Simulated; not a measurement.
Values are calculated unless marked as measured or tabulated.
Correlation energies from several functionals, in hartree. Species: Og [Rn] 5f14 6d10 7s2 7p6; Ho64+ [He] 2s1; No [Rn] 5f14 7s2; Kr24+ [Ne] 3s2. Code: a radial shooting solver on a logarithmic mesh with Libxc functionals. Model: non-relativistic Kohn-Sham, PBE, spin-polarised, spherical densities, point nucleus. Every spin shell is full or empty, so the densities are truly spherical. Functionals are evaluated on that one density, not self-consistently.

| functional | Og | Ho64+ | No | Kr24+ |
|---|---|---|---|---|
| PW92 | -12.886 | -0.38789 | -10.973 | -1.3631 |
| VWN5 | -12.934 | -0.38846 | -11.016 | -1.3685 |
| PZ | -12.908 | -0.38864 | -10.987 | -1.3654 |
| Wigner | -6.4050 | -0.11986 | -5.5276 | -0.66112 |
| Chachiyo | -12.761 | -0.38520 | -10.863 | -1.3508 |
| PBE | -7.8584 | -0.058757 | -6.6148 | -0.49555 |
| P86 | -8.7845 | -0.31483 | -7.4052 | -0.71045 |
| PW91 | -8.3903 | -0.096076 | -7.0723 | -0.59212 |
| AM05 | -12.236 | -0.33967 | -10.394 | -1.2317 |
| OP (B88) | -6.4979 | -0.091872 | -5.5653 | -0.58227 |
| revTPSS | -7.9072 | -0.059121 | -6.6612 | -0.50831 |
| B95 | -9.8547 | -0.13728 | -8.2706 | -0.74626 |
| Tao-Mo | -7.7220 | -0.041708 | -6.4960 | -0.45790 |

Run times: 4 timed runs behind this took 0.07 to 0.4 s of wall time each, on one thread (processor not recorded).
